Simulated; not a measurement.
CH₂₆Sn₁₅⁺, a nanocrystal cut from the lattice of tin (1 of the caps CH3). Charge 1, multiplicity 2. Geometry PBE-D4/def2-SVP, that of the neutral singlet; atoms count from 1.

```csv
atom,x (Å),y (Å),z (Å)
Sn1,1.269,0.809,-4.990
Sn2,-3.963,1.055,2.681
Sn3,-1.349,0.924,-1.122
Sn4,2.933,2.625,-1.112
Sn5,0.315,2.762,2.735
Sn6,2.023,-1.223,1.224
Sn7,4.630,-1.363,-2.628
Sn8,-0.596,-1.070,5.076
Sn9,-0.798,-0.425,-3.533
Sn10,3.581,1.129,-3.414
Sn11,-3.412,-0.358,0.310
Sn12,-1.646,1.407,4.243
Sn13,2.829,-2.771,-0.988
Sn14,0.244,-2.634,2.893
Sn15,0.984,1.277,0.426
C16,-5.189,-0.567,-0.947
H17,1.636,-0.096,-6.428
H18,0.719,2.376,-5.501
H19,-5.192,0.255,3.617
H20,-4.595,2.621,2.269
H21,-1.896,2.523,-1.556
H22,2.331,4.192,-1.568
H23,4.356,2.891,-0.150
H24,-0.265,4.333,2.267
H25,1.741,3.016,3.698
H26,3.454,-0.885,2.163
H27,5.055,-2.308,-4.024
H28,6.093,-1.096,-1.731
H29,-1.764,-1.937,6.029
H30,0.778,-0.783,6.099
H31,-2.242,-0.506,-4.502
H32,-0.349,-2.063,-3.174
H33,4.786,1.980,-4.345
H34,-4.915,-1.107,-1.875
H35,-5.961,-1.141,-0.400
H36,-5.584,0.433,-1.205
H37,-2.855,-1.953,0.728
H38,-2.045,2.348,5.658
H39,1.426,-3.212,-1.910
H40,3.556,-4.251,-0.435
H41,-1.135,-3.121,1.959
H42,1.013,-4.086,3.461
```

In the def2 sets Sn takes a core potential; there is no spin–orbit coupling. Single mean-field runs in def2-SVP are fitted with def2-universal-jkfit.

Problem. Estimate the Mulliken populations of the heavy atoms from the PBE0/def2-SVP orbitals of the program.

Solution. 
```json
{"atom": "Sn1", "charge (e)": "0.17", "spin (α − β)": "0.02"}
{"atom": "Sn2", "charge (e)": "0.16", "spin (α − β)": "0.02"}
{"atom": "Sn3", "charge (e)": "0.01", "spin (α − β)": "0.05"}
{"atom": "Sn4", "charge (e)": "0.23", "spin (α − β)": "0.15"}
{"atom": "Sn5", "charge (e)": "0.23", "spin (α − β)": "0.13"}
{"atom": "Sn6", "charge (e)": "0.02", "spin (α − β)": "0.03"}
{"atom": "Sn7", "charge (e)": "0.16", "spin (α − β)": "0.01"}
{"atom": "Sn8", "charge (e)": "0.16", "spin (α − β)": "0.01"}
{"atom": "Sn9", "charge (e)": "0.15", "spin (α − β)": "0.06"}
{"atom": "Sn10", "charge (e)": "0.01", "spin (α − β)": "0.05"}
{"atom": "Sn11", "charge (e)": "0.26", "spin (α − β)": "0.07"}
{"atom": "Sn12", "charge (e)": "0.01", "spin (α − β)": "0.05"}
{"atom": "Sn13", "charge (e)": "0.16", "spin (α − β)": "0.05"}
{"atom": "Sn14", "charge (e)": "0.16", "spin (α − β)": "0.05"}
{"atom": "Sn15", "charge (e)": "-0.22", "spin (α − β)": "0.10"}
{"atom": "C16", "charge (e)": "-0.36", "spin (α − β)": "0.00"}
```
Mulliken values depend strongly on the basis.

Problem. Where does the spin sit?

Solution. Summed by element: Sn 0.85, C 0.00, H 0.15, of 1 unpaired in all. Largest on single atoms: Sn4 0.15, Sn5 0.13, Sn15 0.10.

Problem. And the Mayer bond orders between heavy atoms (over 0.3)?

Solution. Sn1–Sn9 0.85 (2.81 Å); Sn1–Sn10 0.87 (2.82 Å); Sn2–Sn11 0.84 (2.82 Å); Sn2–Sn12 0.87 (2.82 Å); Sn3–Sn9 0.80 (2.82 Å); Sn3–Sn11 0.78 (2.82 Å); Sn3–Sn15 0.90 (2.82 Å); Sn4–Sn10 0.80 (2.82 Å); Sn4–Sn15 0.74 (2.83 Å); Sn5–Sn12 0.80 (2.82 Å); Sn5–Sn15 0.76 (2.83 Å); Sn6–Sn13 0.81 (2.82 Å); Sn6–Sn14 0.81 (2.82 Å); Sn6–Sn15 0.89 (2.82 Å); Sn7–Sn10 0.87 (2.82 Å); Sn7–Sn13 0.85 (2.81 Å); Sn8–Sn12 0.87 (2.82 Å); Sn8–Sn14 0.85 (2.81 Å); Sn11–C16 0.98 (2.19 Å).
